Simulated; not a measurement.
`C=C[SiH]1CN1` and `BN[SiH]1CN1` differ in one atom or group.

PBE0-D4/def2-TZVP geometries, multiplicity 1. Each molecule was computed in one conformer, which needn't be the lowest.

| property | `C=C[SiH]1CN1` |
| --- | --- |
| HOMO–LUMO gap (PBE/def2-TZVPP) / eV | 3.50 |
| LUMO energy (PBE/def2-TZVPP) / eV | -1.84 |
| size of the dipole moment (PBE/def2-TZVPP) / D | 1.73 |
| LUMO energy (ωB97M-V/def2-TZVPP) / eV | 1.08 |
| HOMO energy (PBE/def2-TZVPP) / eV | -5.34 |
| LUMO energy (PBE0/def2-TZVPP) / eV | -0.91 |

**Question.** What does the change do to each property? (Best estimate.)

**Answer.** The program gave:
```tsv
property	`BN[SiH]1CN1`	shift
HOMO–LUMO gap (PBE/def2-TZVPP) / eV	4.34	0.84
LUMO energy (PBE/def2-TZVPP) / eV	-1.28	0.56
size of the dipole moment (PBE/def2-TZVPP) / D	1.26	-0.47
LUMO energy (ωB97M-V/def2-TZVPP) / eV	1.54	0.46
HOMO energy (PBE/def2-TZVPP) / eV	-5.62	-0.28
LUMO energy (PBE0/def2-TZVPP) / eV	-0.32	0.59
```

With PBE0 the HOMO falls by 0.32 eV and the LUMO rises by 0.59 eV, so the gap widens by about 0.91 eV. PBE moves the HOMO by -0.28 eV and ωB97M-V by -0.37 eV. Dipoles are sizes alone; their direction can turn.

Positive LUMOs are unbound, so they and the gaps depend on the basis.

Wall-clock times of runs on species here (12 atoms): PBE0-D4/def2-TZVPP single point (2 runs), 2.3 to 3.2 s each; wB97M-V/def2-TZVPP single point (2 runs), 7 to 12 s each; PBE0-D4/def2-TZVP relaxation (2 runs), 30 to 60 s each. They ran on 4 threads of Arm Neoverse V1 or Intel Xeon Platinum 8488C. The hosts were shared with other jobs. The program was a development build.
